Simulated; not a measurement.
Molecular dynamics of C$_{3}$H$_{10}$FNSi

Input file:

```yaml
crystal:
  periodic: [false, false, false]
  atoms:
    - { symbol: C, position_ang: [-1.347495, -1.338293, -0.000275] }
    - { symbol: C, position_ang: [0.071914, -1.474239, 0.594662] }
    - { symbol: Si, position_ang: [0.811076, 0.198459, 1.011694] }
    - { symbol: F, position_ang: [-0.170457, 1.017307, 2.041875] }
    - { symbol: C, position_ang: [1.006597, 1.211406, -0.569184] }
    - { symbol: "N", position_ang: [-0.335536, 1.404107, -1.23963] }
    - { symbol: H, position_ang: [-2.05484, -0.985903, 0.761926] }
    - { symbol: H, position_ang: [-1.337619, -0.602806, -0.819677] }
    - { symbol: H, position_ang: [-1.714068, -2.299727, -0.382538] }
    - { symbol: H, position_ang: [0.725143, -1.966546, -0.137523] }
    - { symbol: H, position_ang: [0.048649, -2.121688, 1.480876] }
    - { symbol: H, position_ang: [2.116562, 0.04338, 1.627248] }
    - { symbol: H, position_ang: [1.528767, 2.165255, -0.367038] }
    - { symbol: H, position_ang: [1.64248, 0.649345, -1.269614] }
    - { symbol: H, position_ang: [-0.147122, 2.014418, -2.081138] }
    - { symbol: H, position_ang: [-0.86695, 2.062925, -0.607463] }
basis:
  gaussian: { orbitals: STO-3G }
hamiltonian:
  xc: pbe0
  dispersion: d4
md:
  timestep: 0.5
  n_steps: 500
  ensemble: nvt_langevin
  temperature: 400.0
  initial_velocities: maxwell_boltzmann
  seed: 826991
  friction: 0.05
scf:
  lower_state_search: "off"
```

Run as:

```bash
$ dft run input.yaml --threads 1 --pin off --max-ram 2048MiB --backend cpu --events-out ev --progress --plain --runs-dir out
```

It starts from a relaxed structure.

Output, in part (step lines, the closing report, with atoms numbered from 0):

```
md step     0: t =     0.00 fs  T =   375.0 K  F+E_penalty+E_count = -15160.32461038 eV  E_kin = 0.775560 eV  (13 SCF iters)
[... lines left out ...]
Total energy: -15159.36182671 eV, -557.0962717470 hartree
Atom 0 at    -1.211578    -1.637529    -0.348280 Å, force    -0.763347    -0.127861    -0.751928 eV/Å
Atom 1 at    -0.237700    -1.551790     0.830247 Å, force     1.044289     0.575952     0.639364 eV/Å
Atom 2 at     0.568528     0.096143     0.896002 Å, force     0.282199     2.374462     0.004214 eV/Å
Atom 3 at    -0.397033     1.019451     1.885099 Å, force     0.362514    -0.147824    -0.523086 eV/Å
Atom 4 at     0.748540     0.804171    -0.849675 Å, force    -1.421050     1.685074     0.322807 eV/Å
Atom 5 at    -0.542011     1.134609    -1.654302 Å, force     0.537927    -1.235311     0.161943 eV/Å
Atom 6 at    -1.864269    -0.724800    -0.514484 Å, force     0.478269    -1.248161     0.845223 eV/Å
Atom 7 at    -0.544309    -1.582293    -1.215499 Å, force    -0.198129    -0.457132    -0.445262 eV/Å
Atom 8 at    -1.812681    -2.595631    -0.412138 Å, force     0.603280     1.200425     0.250936 eV/Å
Atom 9 at     0.580526    -2.253770     0.791696 Å, force     0.174776    -1.011433    -0.636177 eV/Å
Atom 10 at    -0.546742    -1.609498     1.858324 Å, force    -1.620318    -0.744188     0.583441 eV/Å
Atom 11 at     1.944491     0.248138     1.428088 Å, force    -0.657728    -0.627570    -0.138060 eV/Å
Atom 12 at     1.330315     1.718143    -0.785836 Å, force     0.506993     0.736205     0.383903 eV/Å
Atom 13 at     1.449276     0.126035    -1.323111 Å, force    -0.299613    -0.718207    -1.175798 eV/Å
Atom 14 at    -0.282161     1.805844    -2.426759 Å, force     0.398276    -0.114017     0.139518 eV/Å
Atom 15 at    -1.175363     1.739451    -1.059016 Å, force     0.571661    -0.140415     0.338962 eV/Å
Dipole moment:     0.258361     0.127396     0.023828 e Å
```

The steps, from the saved trajectory:

```csv
time (fs),T (K),potential energy less start (eV)
0,375,0.000
8,183,0.323
16,280,0.293
24,266,0.437
32,370,0.727
40,413,0.690
48,375,0.709
56,450,0.425
64,277,0.793
72,316,0.805
80,355,0.667
88,384,0.649
96,533,0.622
104,393,0.804
112,451,0.608
120,343,0.762
128,348,0.894
136,450,0.654
144,465,0.597
152,448,0.654
160,381,0.638
168,268,0.839
176,447,0.718
184,398,0.624
192,379,0.618
200,383,0.579
208,360,0.737
216,331,0.688
224,263,0.970
232,438,0.708
240,321,0.770
248,403,0.850
```

The run went to its last step. A run of 0.25 ps of so small a system gives no equilibrium averages. Limits of this set-up: minimal basis.

The same pairs are bonded in the first frame and the last. Pairs count as bonded within 1.25 times the sum of covalent radii (0.12 Å more for H–H).

Last frame:

```xyz
16
Properties=species:S:1:pos:R:3
C -1.212 -1.637 -0.348
C -0.238 -1.552 0.830
Si 0.569 0.096 0.896
F -0.397 1.020 1.885
C 0.749 0.804 -0.850
N -0.542 1.135 -1.654
H -1.864 -0.725 -0.514
H -0.544 -1.582 -1.216
H -1.813 -2.596 -0.412
H 0.581 -2.254 0.792
H -0.547 -1.609 1.858
H 1.944 0.248 1.428
H 1.330 1.718 -0.786
H 1.449 0.126 -1.323
H -0.282 1.806 -2.427
H -1.175 1.740 -1.059
```

The run took 24 min on 1 thread of Arm Neoverse V1, on a shared host, peak memory 0.1 GiB.
